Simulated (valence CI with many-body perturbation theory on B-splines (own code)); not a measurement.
**E1 transitions of Ac76+**

Computed by valence CI with perturbative core correlation (CI+MBPT): three valence electrons over a frozen Dirac-Fock core [Ne], a basis of 11 s, 11 p, 9 d, 7 f, 5 g, 2 h, 1 i functions for each j, with the one-electron correlation potential Σ1 (screened to all orders), the two-electron term Σ2, the three-electron term Σ3, Breit, model QED; selected single and double excitations, second order for the rest (own B-spline code, finite nucleus).

The last digits are not significant, and no measured levels were compared; by estimate large intervals hold to a few tenths of a per cent, small ones and those within an open d or f shell to about a per cent.

Lines 151 to 200 of 258 in falling wavelength, among levels below 210.05 Ry, chosen from the strongest by gf and those to the six lowest levels. Wavelengths and rates use the calculated energies. Electric multipoles are in the length gauge, E1 and E2 with the static RPA response of the core. Weak lines are less certain than strong ones. Lines between different terms over intervals too small for the method are left out, as are lines whose strength nearly cancels. The highest levels of a list are the least certain.

Levels are named by their leading jj configuration (3d3/2^4 stands for four electrons in 3d with j = 3/2), which in mixed levels can hold well under half, so a name can repeat and another be missing. Letters in brackets count levels of one name in rising energy.

```
λ vac (nm)                          Upper                       Lower   A (s⁻¹)  S (a.u.)
     1.071  (3p1/2 3p3/2 3d5/2) J=5/2 [b]  (3s 3p1/2 3d5/2) J=5/2 [a]  4.31e+12  1.57e-02
     1.070             (3s 3d3/2^2) J=5/2  (3s 3p1/2 3d3/2) J=3/2 [b]  1.84e+13  6.69e-02
     1.069     (3s 3p3/2 3d3/2) J=3/2 [a]      (3s 3p1/2 3p3/2) J=5/2  7.85e+11  1.89e-03
     1.069  (3p1/2 3p3/2 3d3/2) J=5/2 [b]      (3s 3p1/2 3d3/2) J=5/2  3.35e+12  1.21e-02
     1.069     (3s 3d3/2 3d5/2) J=5/2 [a]      (3s 3p1/2 3d5/2) J=7/2  1.56e+12  5.63e-03
     1.068          (3p1/2 3p3/2^2) J=3/2  (3s 3p1/2 3p3/2) J=3/2 [a]  5.32e+12  1.28e-02
     1.065     (3s 3d3/2 3d5/2) J=7/2 [a]      (3s 3p1/2 3d5/2) J=7/2  8.69e+12  4.14e-02
     1.064  (3p1/2 3p3/2 3d3/2) J=3/2 [b]       (3p1/2^2 3p3/2) J=3/2  4.95e+12  1.18e-02
     1.062  (3p1/2 3p3/2 3d3/2) J=5/2 [b]       (3p1/2^2 3p3/2) J=3/2  4.85e+12  1.72e-02
     1.061         (3s 3p3/2 3d3/2) J=7/2      (3s 3p1/2 3p3/2) J=5/2  8.33e+12  3.93e-02
     1.061     (3s 3p3/2 3d3/2) J=3/2 [b]      (3s 3p1/2 3p3/2) J=1/2  7.45e+12  1.76e-02
     1.060     (3s 3p3/2 3d3/2) J=5/2 [a]      (3s 3p1/2 3p3/2) J=5/2  1.14e+13  4.01e-02
     1.057  (3p1/2 3p3/2 3d3/2) J=1/2 [b]       (3p1/2^2 3p3/2) J=3/2  6.75e+12  7.88e-03
     1.055     (3s 3d3/2 3d5/2) J=5/2 [b]      (3s 3p1/2 3d5/2) J=3/2  5.57e+12  1.94e-02
     1.054  (3p1/2 3p3/2 3d5/2) J=3/2 [b]  (3s 3p1/2 3d5/2) J=5/2 [a]  2.24e+12  5.19e-03
     1.053         (3s 3p1/2 3d3/2) J=1/2          (3s 3p1/2^2) J=1/2  1.17e+13  1.34e-02
     1.051     (3s 3d3/2 3d5/2) J=7/2 [b]  (3s 3p1/2 3d5/2) J=5/2 [b]  1.04e+13  4.75e-02
     1.051     (3s 3d3/2 3d5/2) J=5/2 [b]  (3s 3p1/2 3d5/2) J=5/2 [b]  8.40e+12  2.89e-02
     1.051     (3s 3d3/2 3d5/2) J=5/2 [a]  (3s 3p1/2 3d5/2) J=5/2 [a]  6.92e+12  2.38e-02
     1.050     (3s 3p3/2 3d3/2) J=1/2 [a]  (3s 3p1/2 3p3/2) J=3/2 [a]  6.16e+12  7.05e-03
     1.050          (3p1/2 3d3/2^2) J=1/2       (3p1/2^2 3d3/2) J=3/2  9.03e+12  1.03e-02
     1.050          (3p1/2 3d3/2^2) J=3/2       (3p1/2^2 3d3/2) J=3/2  1.74e+13  3.98e-02
     1.049             (3s 3d3/2^2) J=1/2  (3s 3p1/2 3d3/2) J=3/2 [b]  1.50e+13  1.71e-02
     1.048         (3s 3d3/2 3d5/2) J=9/2      (3s 3p1/2 3d5/2) J=7/2  1.37e+13  7.79e-02
     1.047     (3s 3d3/2 3d5/2) J=3/2 [b]      (3s 3p1/2 3d5/2) J=3/2  1.04e+13  2.36e-02
     1.047     (3s 3p3/2 3d3/2) J=3/2 [a]  (3s 3p1/2 3p3/2) J=3/2 [a]  1.24e+13  2.82e-02
     1.047     (3s 3d3/2 3d5/2) J=7/2 [a]  (3s 3p1/2 3d5/2) J=5/2 [a]  3.07e+12  1.39e-02
     1.047     (3s 3p3/2 3d3/2) J=3/2 [b]  (3s 3p1/2 3p3/2) J=3/2 [b]  1.16e+13  2.63e-02
     1.046  (3p1/2 3p3/2 3d3/2) J=3/2 [b]  (3s 3p1/2 3d3/2) J=3/2 [a]  1.02e+13  2.30e-02
     1.044     (3s 3p3/2 3d3/2) J=1/2 [b]  (3s 3p1/2 3p3/2) J=3/2 [a]  2.55e+12  2.86e-03
     1.043     (3s 3d3/2 3d5/2) J=3/2 [b]  (3s 3p1/2 3d5/2) J=5/2 [b]  5.21e+12  1.17e-02
     1.043     (3s 3d3/2 3d5/2) J=3/2 [a]  (3s 3p1/2 3d5/2) J=5/2 [a]  8.04e+12  1.80e-02
     1.041     (3s 3p1/2 3d3/2) J=3/2 [b]          (3s 3p1/2^2) J=1/2  2.00e+13  4.46e-02
     1.040     (3s 3p3/2 3d3/2) J=1/2 [c]      (3s 3p1/2 3p3/2) J=1/2  1.32e+13  1.46e-02
     1.040     (3s 3d3/2 3d5/2) J=7/2 [b]      (3s 3p1/2 3d5/2) J=7/2  9.79e+11  4.35e-03
     1.040     (3s 3d3/2 3d5/2) J=5/2 [b]      (3s 3p1/2 3d5/2) J=7/2  9.58e+11  3.19e-03
     1.040  (3p1/2 3p3/2 3d3/2) J=1/2 [b]  (3s 3p1/2 3d3/2) J=3/2 [a]  1.96e+12  2.17e-03
     1.039             (3s^2 3d3/2) J=3/2          (3s^2 3p1/2) J=1/2  2.08e+13  4.61e-02
     1.039     (3s 3p3/2 3d3/2) J=5/2 [a]  (3s 3p1/2 3p3/2) J=3/2 [a]  2.78e+12  9.23e-03
     1.038         (3s 3d3/2 3d5/2) J=1/2      (3s 3p1/2 3d5/2) J=3/2  1.74e+13  1.92e-02
     1.037             (3s 3d3/2^2) J=1/2      (3s 3p1/2 3d3/2) J=1/2  1.25e+13  1.38e-02
     1.037             (3s 3d3/2^2) J=3/2       (3p1/2^2 3p3/2) J=3/2  9.45e+12  2.08e-02
     1.035     (3s 3p3/2 3d3/2) J=5/2 [b]  (3s 3p1/2 3p3/2) J=3/2 [b]  2.67e+12  8.76e-03
     1.027             (3s 3d3/2^2) J=5/2      (3s 3p1/2 3d3/2) J=5/2  8.86e+12  2.85e-02
     1.027     (3s 3p3/2 3d3/2) J=3/2 [b]      (3s 3p1/2 3p3/2) J=5/2  3.48e+08  7.45e-07
     1.027     (3s 3p3/2 3d3/2) J=1/2 [c]  (3s 3p1/2 3p3/2) J=3/2 [b]  1.14e+11  1.22e-04
     1.023     (3s 3d3/2 3d5/2) J=5/2 [b]  (3s 3p1/2 3d5/2) J=5/2 [a]  1.17e+12  3.71e-03
     1.020             (3s 3d3/2^2) J=3/2  (3s 3p1/2 3d3/2) J=3/2 [a]  2.19e+12  4.60e-03
     1.016     (3s 3p3/2 3d3/2) J=5/2 [b]      (3s 3p1/2 3p3/2) J=5/2  2.21e+12  6.87e-03
     1.007     (3s 3p3/2 3d3/2) J=3/2 [b]  (3s 3p1/2 3p3/2) J=3/2 [a]  3.63e+11  7.32e-04
```

Timing: the calculation behind this took 65 s of wall time on one thread of Intel Xeon 6975P-C (Granite Rapids). The host was shared with other jobs, which can slow a run.
